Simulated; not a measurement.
Stepwise reaction of `C[Si](O)(Cl)Cl` with hydrogen, as a gas-phase model of exchange steps in deposition or etching. ΔE in kJ/mol; ΔG adds harmonic PBE0-D4 terms to CCSD(T)/CBS, at 1 bar.

Computed with an electronic-structure code on PBE0-D4/def2-TZVP structures; ΔE is electronic, products minus reactants. CCSD(T)/CBS is the MP2 limit (def2-TZVPP, def2-QZVPP) plus CCSD(T) − MP2 in def2-TZVPP, frozen cores. This one scheme is used for every species. Functionals use def2-TZVPP. B3LYP here is the variant with VWN-RPA as its local correlation; programs differ in this. One conformer a species, not always the lowest.

```json
{"step": "1", "reaction": "`C[Si](O)(Cl)Cl` + H₂ → `C[SiH](O)Cl` + HCl", "PBE-D4": "93.9", "B3LYP-D4": "92.3", "ωB97M-V": "94.2", "CCSD(T)/CBS": "91.7", "ΔG(600 K)": "82.4"}
```

(1) Give the row of step 2, `C[SiH](O)Cl` + H₂ → `C[SiH2]O` + HCl. (An estimate is asked.)

(2) By hand: ΔE of the 2 steps together at CCSD(T)/CBS.

## Answers

(1) The program gave:
```
step                               reaction  PBE-D4  B3LYP-D4  ωB97M-V  CCSD(T)/CBS  ΔG(600 K)
   2  `C[SiH](O)Cl` + H₂ → `C[SiH2]O` + HCl    98.5      97.2     99.6         97.8       88.7
```

(2) (91.7) + (97.8) = 189.5 kJ/mol, or 94.8 kJ/mol a step.

In ΔE each step is higher than the one before. All are uphill at CCSD(T)/CBS. ΔG lies between 82.4 and 88.7 kJ/mol a step. PBE-D4 differs from CCSD(T)/CBS by 0.7 to 2.2 kJ/mol a step. Only this route is followed, and other bonds may react first. Isolated molecules leave out the surface, adducts and barriers. Largest T1 diagnostic: 0.010.

Wall times of runs on species here (2 to 9 atoms): CCSD(T)/def2-QZVPP single point (3 runs), 0.15 to 12 s each on 2 threads, plus one NVIDIA H100 GPU for one of the runs; PBE0-D4/def2-TZVP vibrational analysis (5 runs), 0.15 s to 2.5 min each on 2 to 4 threads. The processor was Arm Neoverse V1 (where recorded). Some hosts and some GPUs were shared with other jobs. The program was a development build.
